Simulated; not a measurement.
Results of a calculation; reference values are marked as such.
Valence configurations of Es (all share [Rn]). Level of theory: Dirac Kohn-Sham, BLYP, spin-unpolarised, spherical densities, point nucleus; open shells are shared between the two j in proportion to 2j + 1 (a radial shooting solver on a logarithmic mesh with Libxc functionals). Energies are relative to 5f11 7s2; eigenvalues in eV.

valence,E (eV),e(5f5/2),e(5f7/2),e(6d3/2),e(6d5/2),e(7p1/2)
5f11 7s2,0.000,-5.160,-3.382,-,-,-
5f10 7s2 7p1,6.216,-12.208,-10.319,-,-,-2.495
5f11 7s1 7p1,3.308,-6.952,-5.170,-,-,-2.053
5f11 6d1 7p1,6.617,-6.519,-4.739,-1.939,-1.488,-2.045
5f11 6d0.5 7s1.5,1.684,-5.159,-3.381,-0.878,-0.515,-
5f11 6d1 7s1,3.372,-5.171,-3.394,-0.954,-0.596,-
5f11 6d2,6.762,-5.202,-3.425,-1.100,-0.750,-
5f9 7s2 7p2,18.691,-19.637,-17.639,-,-,-3.645

NIST lists [Rn] 5f11 7s2 as the ground configuration; this level of theory agrees among the configurations tried. The energies are those of spherical spin-averaged densities, not of single terms. No valid solution was reached for [Rn] 5f13; [Rn] 5f12 7s1.

Timing: 10 timed runs behind this (2 unconverged or failed) lasted 0.31 to 2.7 s of wall time each (median 0.34 s), on one thread (processor not recorded).
